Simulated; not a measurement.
Reactions of `CBC(Cl)Br`.

Computed with an electronic-structure code on PBE0-D4/def2-TZVP structures; ΔE is electronic, products minus reactants. CCSD(T)/CBS is the MP2 limit (def2-TZVPP, def2-QZVPP) plus CCSD(T) − MP2 in def2-TZVPP, frozen cores. This one scheme is used for every species. Functionals use def2-TZVPP. For Br outer-core shells are correlated without core-valence functions, which leaves a few kJ/mol of doubt a bond. Scalar relativity is left out up to krypton. Each species was taken in one conformer, which may not be the lowest. Close contacts that the SMILES don't draw, and that count in the energies: Br···B 2.46 Å in `CBC(Cl)Br`; Cl···B 2.39 Å in `CBC(F)Cl`; Br···B 2.47 Å in `CBCBr`.

| reaction | CCSD(T)/CBS(def2) (kJ/mol) |
| --- | --- |
| `CBC(Cl)Br` → `CCB(Cl)Br` | -241 |
| `CBC(Cl)Br` + HBr → `ClC(Br)Br` + `BC` | ? |
| `CBC(Cl)Br` + `NBN` → `CBNBN` + `ClCBr` | ? |
| `CBC(Cl)Br` + H–F → `CBC(F)Cl` + HBr | 37 |
| `CBC(Cl)Br` + `N[SiH3]` → `CBN[SiH3]` + `ClCBr` | -108 |
| `CBC(Cl)Br` + H₂ → `CBCBr` + HCl | -88 |

(1) Fill in the missing values. (An estimate is asked.)

Largest T1 diagnostic: 0.012, for `CBNBN`.

Answers

(1) The calculation gave: `CBC(Cl)Br` + HBr → `ClC(Br)Br` + `BC`: +108.2 kJ/mol; `CBC(Cl)Br` + `NBN` → `CBNBN` + `ClCBr`: -98.9 kJ/mol.

Wall-clock times of runs on species here (2 to 13 atoms): PBE0-D4/def2-TZVPP single point (15 runs), 0.05 to 4.3 s each; PBE0-D4/def2-TZVP vibrational analysis (12 runs), 0.15 s to 2.9 min each. They ran on 2 to 4 threads of various AMD EPYC and Arm Neoverse processors (where recorded). Some hosts were shared with other jobs. The program was a development build.
